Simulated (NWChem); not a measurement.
```json
[
 {"": "A", "SMILES": "[Cl][Zr]([Cl])([OH])[OH]", "formula": "ZrH2O2Cl2", "geometry optimised at": "PBE0/def2-SVP"},
 {"": "B", "SMILES": "[Cl][Ta]([Cl])([Cl])([Cl])[Cl]", "formula": "TaCl5", "geometry optimised at": "PBE-D3(BJ)/def2-SVP"},
 {"": "C", "SMILES": "N[Si]I", "formula": "SiNH2I, singlet", "geometry optimised at": "PBE0/def2-SVP"},
 {"": "D", "SMILES": "O[SiH]1OCO1", "formula": "CH4O3Si", "geometry optimised at": "PBE-D3(BJ)/def2-SVP"}
]
```

**Question.** Rank by dipole moment, lowest first, as NWChem gives it at B3PW91/def2-SVP; def2 core potentials past Kr. Flexible species stand in one conformer each, which need not be the lowest.

**Answer.** B (0.00 D), D (1.06 D), C (3.29 D), A (4.07 D)
